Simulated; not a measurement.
`C#C[SiH2][GaH2]` + H₂S → `C#C[SiH2]S` + `[GaH3]` at 400 K and 1 bar (cleavage of the Si–Ga bond).

Calculated with an electronic-structure code (gas phase, PBE0-D4/def2-TZVP geometries, no zero-point term in ΔE). CCSD(T)/CBS is the MP2 limit (def2-TZVPP, def2-QZVPP) plus CCSD(T) − MP2 in def2-TZVPP, frozen cores. This one scheme is used for every species. For Ga outer-core shells are correlated without core-valence functions, which leaves a few kJ/mol of doubt a bond. Scalar relativity is left out up to krypton. Each species was taken in one conformer, which may not be the lowest.

```tsv
species	CCSD(T)/CBS energy (Eh)	H − E (kJ/mol)	S (J/(mol·K))
`C#C[SiH2][GaH2]`	-2292.05082	162.5	394.2
H₂S	-398.97279	53.4	215.9
`C#C[SiH2]S`	-765.33192	149.2	355.0
`[GaH3]`	-1925.70545	64.2	231.8
```

H − E and S are ideal-gas, rigid-rotor, harmonic terms from PBE0-D4/def2-TZVP, for one conformer and one mirror image of each species. 1 Eh = 2625.50 kJ/mol, R = 8.31446 J/(mol·K).

Problem. By hand: ΔE, ΔH, ΔS and ΔG.

Solution. ΔE = (-765.33192) + (-1925.70545) − (-2292.05082) − (-398.97279) = -0.01376 Eh = -36.1 kJ/mol. Δ(H − E) = 149.2 + 64.2 − 162.5 − 53.4 = -2.5, so ΔH = -38.6 kJ/mol. ΔS = 355.0 + 231.8 − 394.2 − 215.9 = -23.3 J/(mol·K). ΔG = -38.6 − 400 × (-23.3)/1000 = -29.3 kJ/mol.

Problem. By hand: the equilibrium constant, and the temperature at which ΔG would vanish if ΔH and ΔS stayed fixed.

Solution. log₁₀ K = −ΔG/(RT ln 10) = 3.8. ΔG = 0 at ΔH/ΔS = 1657 K.

ΔH outweighs TΔS. A doubt of 5 kJ/mol in ΔE shifts log₁₀ K by 0.7 here. Other conformers and mirror images would add mixing entropy, several J/(mol·K) or more a flexible species. Modes under 60 cm⁻¹, often nearly free rotors, make the harmonic entropy too high. These are equilibria of isolated gas molecules and say nothing of rates. Largest T1 diagnostic: 0.014 (customary marks: 0.02 for closed shells, 0.045 for open ones).

Wall times of runs on species here (3 to 9 atoms): PBE0-D4/def2-TZVPP single point (4 runs), 0.25 to 5.5 s each; PBE0-D4/def2-TZVP relaxation (4 runs), 0.6 to 76 s each; CCSD(T)/def2-QZVPP single point (2 runs), 8 to 29 s each; MP2/def2-QZVPP single point (2 runs), 24 to 35 s each; CCSD(T)/def2-TZVPP single point (4 runs), 0.3 s to 2.7 min each; PBE0-D4/def2-TZVP vibrational analysis (4 runs), 2.9 s to 3.6 min each. They ran on 2 threads of Arm Neoverse V1 (where recorded). Some hosts were shared, so the times are rough. The program was a development build.
